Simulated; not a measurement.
Vertical ionisation energy (eV) of eight silicon and germanium compounds: PBE beside CAM-B3LYP, computed with an electronic-structure code for isolated molecules in the bases named; differences from unrounded values. The eight are the first of their class met in an unordered collection, after screening for sound electronic states; none was chosen by its value. Functionals give these values as differences of separate SCF runs (ΔSCF), EOM-CCSD as a root; each molecule has one DFT geometry for both levels.

| molecule | basis | CAM-B3LYP | PBE | difference |
|---|---|---|---|---|
| C₂H₉FOSi₂, SMILES C[Si@H](O)[C@H](F)[SiH3] | def2-SVPD | 10.38 | ? | ? |
| Si(CCH)(Cl)2(H) (C2H2Cl2Si), SMILES C#C[SiH](Cl)Cl | def2-SVPD | 11.13 | 10.43 | -0.70 |
| 3-silylprop-2-yn-1-amine (C3H7NSi), SMILES NCC#C[SiH3] | def2-SVPD | 9.67 | ? | ? |
| C2H4FNSi, SMILES F[C@@H]1N=C[SiH2]1 | def2-SVPD | 9.60 | 9.25 | -0.36 |
| C2H5N3Si, SMILES N1[SiH](N=CC=1)N | def2-SVPD | 9.68 | ? | ? |
| Si(H)(NH2)3 (H₇N₃Si), SMILES N[SiH](N)N | def2-SVPD | 9.31 | 8.60 | -0.71 |
| C2H12N2Si2, SMILES N(C[SiH2]C)[SiH2]N | def2-SVPD | 8.46 | 8.05 | -0.41 |
| Ge(Br)(OMe) (CH3BrGeO), SMILES C[O][Ge][Br] (connectivity only; charge and spin as stated), neutral, multiplicity 1 | def2-SVPD | 10.08 | 9.73 | -0.35 |

Problem. Some entries are withheld; supply them. (The exact figures need the calculation; the answer reports its results.)

Solution. 
- 3-silylprop-2-yn-1-amine (C3H7NSi), SMILES NCC#C[SiH3], PBE: 9.04
- 3-silylprop-2-yn-1-amine (C3H7NSi), SMILES NCC#C[SiH3], difference: -0.62
- C₂H₉FOSi₂, SMILES C[Si@H](O)[C@H](F)[SiH3], PBE: 9.66
- C₂H₉FOSi₂, SMILES C[Si@H](O)[C@H](F)[SiH3], difference: -0.73
- C2H5N3Si, SMILES N1[SiH](N=CC=1)N, PBE: 8.96
- C2H5N3Si, SMILES N1[SiH](N=CC=1)N, difference: -0.72

PBE lies below CAM-B3LYP in 8 and above it in 0 of the eight; the mean signed difference is -0.57 and the largest -0.73 eV.
